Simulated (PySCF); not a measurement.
## Spin states of NaAt

Unrestricted PBE0; PySCF, scalar-relativistic core potentials, basis sets Na def2-SVP, At def2-SVP with ECP60. Outer shells of the fragments: Na 3s1; At 5d10 6s2 6p5.

Followed along the bond (rough minima from three points):

```
2Ms+1  unpaired  ⟨S²⟩ at the start  R at minimum (Å)  Te (eV)
    1      none               0.00              2.81     0.00
    3  σ ↑, π ↑               2.00  none in the scan   ≤ 3.05
```

Solutions found at the starting distance of 3.000 Å, counted from the lowest of them; the search is not exhaustive and high or unbound solutions are not listed, so other states can lie among these:

| 2Ms+1 | unpaired | term | E (eV) | ⟨S²⟩ | ⟨Lz²⟩ | μ (D) |
| --- | --- | --- | --- | --- | --- | --- |
| 1 | none | ¹Σ⁺ | 0.00 | 0.00 | 0.00 | -9.48 |
| 3 | σ ↑, π ↑ | ³Π | 3.10 | 2.00 | 1.00 | 2.93 |
| 1 | σ ↑, π ↓ | mixed | 3.12 | 1.00 | 1.00 | 3.06 |
| 3 | σ ↑↑ | ³Σ⁺ | 3.46 | 2.00 | 0.00 | 2.44 |
| 3 | π ↑↑ | mixed | 4.75 | 2.00 | 2.00 | 1.21 |
| 3 | π ↑↑ | mixed | 4.87 | 2.00 | 2.00 | 1.36 |

A term symbol is given only where ⟨S²⟩ and ⟨Lz²⟩ are close to those of a pure state; real π, δ and φ orbitals otherwise mix terms. A positive dipole means Na(−)At(+).

These are scalar-relativistic numbers at best; spin–orbit coupling would shift them, the dissociation energy most. Counting both spins, an empty level lies below a filled one in some of these solutions, because spin and occupation are held.

Timing: the PySCF run behind this (2 atoms in its input) needed 5 s of wall time on one thread of Arm Neoverse V1. The host was shared with other jobs.
